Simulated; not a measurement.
# Cost against result

Saddle point of CH₅BOS, singlet (CH₅BOS ([CH3][O][BH][SH]) → CH₄O ([CH3][OH]) + BHS ([BH][S]) (still joined by a long B–O bond); bonds formed: O2–H5; bonds broken: S4–H5; bonds weakened to dative contacts: B1–O2), PBE0-D4/def2-TZVP structure:

```json
{"atom": "B1", "x (Å)": "-1.0571", "y (Å)": "-0.7282", "z (Å)": "0.5040"}
{"atom": "O2", "x (Å)": "-0.3809", "y (Å)": "0.3051", "z (Å)": "-0.3210"}
{"atom": "C3", "x (Å)": "1.0272", "y (Å)": "0.2842", "z (Å)": "-0.5844"}
{"atom": "S4", "x (Å)": "-1.9596", "y (Å)": "0.1925", "z (Å)": "1.6489"}
{"atom": "H5", "x (Å)": "-0.8995", "y (Å)": "0.9832", "z (Å)": "0.4788"}
{"atom": "H6", "x (Å)": "-0.8422", "y (Å)": "-1.8683", "z (Å)": "0.2429"}
{"atom": "H7", "x (Å)": "1.2747", "y (Å)": "-0.6720", "z (Å)": "-1.0443"}
{"atom": "H8", "x (Å)": "1.5852", "y (Å)": "0.4057", "z (Å)": "0.3463"}
{"atom": "H9", "x (Å)": "1.2520", "y (Å)": "1.0977", "z (Å)": "-1.2712"}
```

Barriers are electronic and count from the start structure reached by relaxing down the imaginary mode.

Program: an electronic-structure code. Basis: as named in each row. Cores are frozen in the correlated methods. B3LYP uses VWN-RPA correlation. Extrapolation: Hartree–Fock as exp(−7.88 √X), correlation as X^−2.97.

Times are rough, for one single point on 4 threads of a shared host (Arm Neoverse V1).

The estimate by CCSD(T) at an estimated basis limit (MP2 extrapolated from triple and quadruple zeta, plus CCSD(T) − MP2 in triple zeta) is 181.7 kJ/mol.

```csv
method,basis,time (s),barrier (kJ/mol),method less estimate
HF,STO-3G,under 1,325.5,143.9
PBE-D4,STO-3G,under 1,184.4,2.7
SPW92,def2-SVP,under 1,144.5,-37.2
B3LYP-D4,6-31G,under 1,167.9,-13.8
PBE-D4,def2-SVP,under 1,160.5,-21.2
PBE0-D4,def2-SVP,under 1,176.0,-5.7
SPW92,def2-TZVPP,under 1,146.2,-35.5
PBE-D4,def2-TZVPP,1,161.3,-20.3
BLYP-D4,def2-TZVPP,2,173.4,-8.2
B3LYP-D4,def2-TZVPP,2,184.8,3.1
BHLYP-D4,def2-TZVPP,2,203.2,21.6
PBE0-D4,def2-TZVPP,2,176.4,-5.2
CCSD(T),def2-SVP,2,192.5,10.8
CAM-B3LYP-D4,def2-TZVPP,2,190.3,8.7
wB97M-V,def2-SVP,3,182.5,0.8
r2SCAN-D4,def2-TZVPP,3,172.2,-9.5
r2SCAN0-D4,def2-TZVPP,3,182.3,0.6
RPA on PBE,def2-TZVPP,4,183.9,2.2
B2PLYP,def2-TZVPP,4,183.9,2.2
PBE-QIDH,def2-TZVPP,4,182.8,1.1
wB97X-V,def2-TZVPP,5,190.4,8.7
wB97M-V,def2-TZVPP,6,183.9,2.2
B97M-V,def2-TZVPP,6,185.4,3.7
MP2,def2-QZVPP,19,173.6,-8.0
CCSD(T),def2-TZVPP,53,184.4,2.7
```

All methods are single points on the PBE0-D4 structures.

T1 diagnostic: at most 0.017.

Labels in which every atom is bracketed show which atoms are joined, not bond orders.
